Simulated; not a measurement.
The numbers below are computed, except where a source is named.
Effect of the nuclear size on neutral livermorium, [Rn] 5f14 6d10 7s2 7p4. Level of theory: Dirac Kohn-Sham, PBE, spin-unpolarised, spherical densities, finite nucleus; open shells fill j = l - 1/2 first; Fermi nuclear charge, rms radius 6.12 fm (a radial shooting solver on a logarithmic mesh with Libxc functionals). The rms radius is varied about that value; shifts are against it.

| rms radius (fm) | total energy shift (eV) | density at nucleus (e/bohr^3) | 1s1/2 shift (meV) | 2s1/2 shift (meV) | 6s1/2 shift (meV) | 6p1/2 shift (meV) | 7s1/2 shift (meV) | 7p1/2 shift (meV) | 7p3/2 shift (meV) |
|---|---|---|---|---|---|---|---|---|---|
| 5.3022 | -1030 | 5.853e+07 | -359000 | -80600 | -445 | -74.8 | -66.9 | -5.37 | 3.62 |
| 5.8165 | -386 | 5.324e+07 | -134000 | -30000 | -166 | -28.0 | -24.9 | -2.01 | 1.35 |
| 6.1226 | 0 | 5.052e+07 | 0.000 | 0.000 | 0.000 | 0.000 | 0.000 | 0.000 | 0.000 |
| 6.6185 | 624 | 4.665e+07 | 217000 | 48600 | 268 | 45.4 | 40.2 | 3.27 | -2.20 |
| 6.9492 | 1040 | 4.437e+07 | 361000 | 80800 | 446 | 75.8 | 66.9 | 5.45 | -3.67 |

Slopes of the eigenvalues against <r^2> in GHz/fm^2, as finite differences over the two radii next to the reference (eigenvalue slopes, not the field-shift constants of lines): 1s1/2 8510000, 2s1/2 1910000, 6s1/2 10500, 6p1/2 1780, 7s1/2 1580, 7p1/2 128, 7p3/2 -86.1.

Run times: 5 timed runs behind this needed 0.3 to 0.31 s of wall time each (median 0.3 s), on one thread (processor not recorded).
